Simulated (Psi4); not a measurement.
The Psi4 input:
```
memory 2 GB

molecule {
0 1
  F    -0.84302752   -1.17072944   -0.50769894
  As    0.01319427   -0.00551619    0.42391172
  F     1.41634737   -0.12051314   -0.56435604
  F    -0.62169883    1.31146860   -0.48228800
}

set basis cc-pvdz

energy('pbe')
print_variables()
```

### Question
What dipole moment does PBE/cc-pVDZ in Psi4 give?

### Answer
2.53 D

### Question
What total energy does PBE/cc-pVDZ give?

### Answer
-2534.836089 Ha
